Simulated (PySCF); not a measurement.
## Ionisation energy of Pa⁶¹⁺ by level of theory

Pa⁶¹⁺ [Ar] 3d10 4s2 → Pa⁶²⁺ [Ar] 3d10 4s1 [4s1/2^1, M_J = 1/2], as a difference of total energies. Computed with PySCF 2.14 in an uncontracted even-tempered set (16 s from 11 bohr⁻², ratio 2.8; 13 p from 14 bohr⁻², ratio 2.8; 8 d from 25 bohr⁻², ratio 2.8; 4 f from 56 bohr⁻², ratio 3), with the two-component X2C-1e Hamiltonian. Correlated levels: [Ne] frozen; the 72 highest virtual spinors dropped. "Screened" scales the spin-orbit matrix elements by Boettger's factors to mimic the two-electron term; Breit and QED terms are absent.

| method | ionisation energy (eV) |
| --- | --- |
| GHF (spin-free) | 4346.3 |
| GMP2 (spin-free) | 4349.0 |
| GHF (screened spin-orbit) | 4345.1 |
| GMP2 (screened spin-orbit) | 4348.1 |

Question: How much does correlation contribute at GMP2 (screened spin-orbit)?

Answer: 4348.1 − (4345.1) = 3.0 eV, measured against GHF (screened spin-orbit).

Breit and QED terms and the two-electron picture change are absent.

For comparison: 4370 ± 12 eV (theoretical estimate listed by NIST; NIST Atomic Spectra Database, ionization energies).
